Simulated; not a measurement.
Reactions of BFH7NSi2, SMILES `B[SiH2][SiH](N)F`.

Gas-phase electronic energies from the program, PBE0-D4/def2-TZVP geometries. CCSD(T)/CBS is the MP2 limit (def2-TZVPP, def2-QZVPP) plus CCSD(T) − MP2 in def2-TZVPP, frozen cores. This one scheme is used for every species. Functionals use def2-TZVPP. Each species was taken in one conformer, which may not be the lowest.

| reaction | PBE0-D4 (kJ/mol) | HF/CBS(def2) (kJ/mol) | ωB97X-V (kJ/mol) | CCSD(T)/CBS(def2) (kJ/mol) |
| --- | --- | --- | --- | --- |
| `B[SiH2][SiH](N)F` + CH₄ → `B[SiH2][SiH](C)N` + H–F | 148 | 184 | 161 | 155 |
| `B[SiH2][SiH](N)F` + `N[SiH](F)CO` → `B[SiH2]O` + `N[Si@H](F)C[Si@@H](N)F` | -201 | -227 | -212 | -219 |
| `B[SiH2][SiH](N)F` + `F[CH2][AlH2]` → `B[CH2][AlH2]` + `N[SiH](F)[SiH2]F` | -279 | -298 | -283 | -295 |
| `B[SiH2][SiH](N)F` → `B[SiH](F)[SiH2]N` | 40 | 33 | 39 | 40 |
| `B[SiH2][SiH](N)F` → `B[SiH](N)F` + `[SiH2]` | 265 | 207 | 252 | 242 |
| `B[SiH2][SiH](N)F` → `N[SiH]([SiH3])BF` | 14 | 23 | 17 | 22 |
| `B[SiH2][SiH](N)F` + `F[SiH2]O[SiH2]F` → `N[SiH](F)[SiH2]F` + `B[SiH2]O[SiH2]F` | 49 | 40 | 43 | 49 |
| `B[SiH2][SiH](N)F` + `BN=C` → `B[SiH2]N=C` + `B[SiH](N)F` | 137 | 79 | 114 | 114 |
| `B[SiH2][SiH](N)F` → `B[SiH2]N[SiH2]F` | -31 | -50 | -45 | -45 |

Largest T1 diagnostic: 0.016, for `BN=C`.

Wall times of runs on species here (2 to 12 atoms): CCSD(T)/def2-QZVPP single point (3 runs), 0.75 to 4.8 s each on 2 threads; PBE0-D4/def2-TZVP vibrational analysis (13 runs), 0.9 s to 4.3 min each on 2 to 4 threads. They ran on various AMD EPYC, Arm Neoverse and Intel Xeon processors (where recorded). Some hosts were shared with other jobs. The program was a development build.
